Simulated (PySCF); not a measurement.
Isomers of C5H5NO2, one GFN2-xTB conformer each. Single-point energies are computed at PBE0/pcSseg-1 (PySCF, gas phase, no added dispersion term), electronic only.

**Question.** Rank them by PBE0/pcSseg-1 energy, lowest first (kcal/mol).
A. `[O-:1][n+:2]1[cH:3][cH:4][c:5]([OH:6])[cH:7][cH:8]1` with C4–C5–O6–H 180°
B. `[CH2:1]=[C:2]([CH2:3][C:4]#[N:5])[C:6](=[O:7])[OH:8]` with C1–C2–C3–C4 -32°, C1–C2–C6–O7 174°, C2–C6–O8–H 179°
C. `[CH3:1][O:2][C:3](=[O:4])/[CH:5]=[CH:6]/[C:7]#[N:8]` with C1–O2–C3–O4 0°, O2–C3–C5–C6 180°
D. `[N:1]#[C:2][CH2:3]/[CH:4]=[CH:5]\[C:6](=[O:7])[OH:8]` with C2–C3–C4–C5 123°, C4–C5–C6–O7 3°, C5–C6–O8–H 180°
E. `[CH2:1]=[CH:2][O:3][C:4](=[O:5])[CH2:6][C:7]#[N:8]` with C1–C2–O3–C4 180°, C2–O3–C4–O5 2°, O3–C4–C6–C7 74°
F. `[CH2:1]=[C:2]([C:3]#[N:4])[C:5](=[O:6])[O:7][CH3:8]` with C1–C2–C5–O6 0°, C2–C5–O7–C8 180°

**Answer.** B (0.0), D (0.4), C (8.5), F (10.6), E (13.9), A (30.3).

As drawn, the highest has an N–O linkage, which the lowest lacks. Neighbours under 2.5 kcal/mol apart (C=C(CC#N)C(=O)O and N#CC/C=C\C(=O)O; COC(=O)/C=C/C#N and C=C(C#N)C(=O)OC) can change places with a better method, another conformer or zero-point energy. GFN2-xTB itself gives, in the same order: 1.5, 0.6, 4.9, 6.5, 4.5, 0.0. GFN2-xTB puts [O-][n+]1ccc(O)cc1 lowest instead; measured from each level's own lowest isomer, the values differ by up to 30.3 kcal/mol ([O-][n+]1ccc(O)cc1: 0.0 against 30.3).

**Question.** Which frontier levels, dipoles and rotational constants go with these structures?

**Answer.** 
| SMILES | HOMO (eV, PBE0/pcSseg-1) | LUMO (eV) | dipole (D) | A, B, C (MHz) |
| --- | --- | --- | --- | --- |
| C=C(CC#N)C(=O)O | -8.64 | -1.91 | 3.88 | 4880, 1235, 1022 |
| N#CC/C=C\C(=O)O | -8.48 | -2.00 | 4.30 | 5522, 1009, 936.4 |
| COC(=O)/C=C/C#N | -8.71 | -2.75 | 4.17 | 9063, 854.2, 784.4 |
| C=C(C#N)C(=O)OC | -8.63 | -2.43 | 2.33 | 3200, 1760, 1143 |
| C=COC(=O)CC#N | -7.93 | -1.10 | 3.52 | 3690, 1288, 1051 |
| [O-][n+]1ccc(O)cc1 | -5.89 | -0.99 | 4.62 | 5953, 1565, 1239 |

**Question.** As an exercise, what shares would exp(−E/RT) give at 298.15 K from these electronic energies alone (no entropy, no degeneracies)?

**Answer.** RT = 0.592 kcal/mol: C=C(CC#N)C(=O)O 65.5 %, N#CC/C=C\C(=O)O 34.5 %, COC(=O)/C=C/C#N under 0.1 %, C=C(C#N)C(=O)OC under 0.1 %, C=COC(=O)CC#N under 0.1 %, [O-][n+]1ccc(O)cc1 under 0.1 %.

Cost: 6 timed runs behind this (PBE0/pcSseg-1 NMR shielding; inputs of 13 atoms) took 16 to 47 s of wall time each (median 23 s), on one thread of various AMD EPYC, Arm Neoverse and Intel Xeon processors. The hosts were shared, so the times are rough.
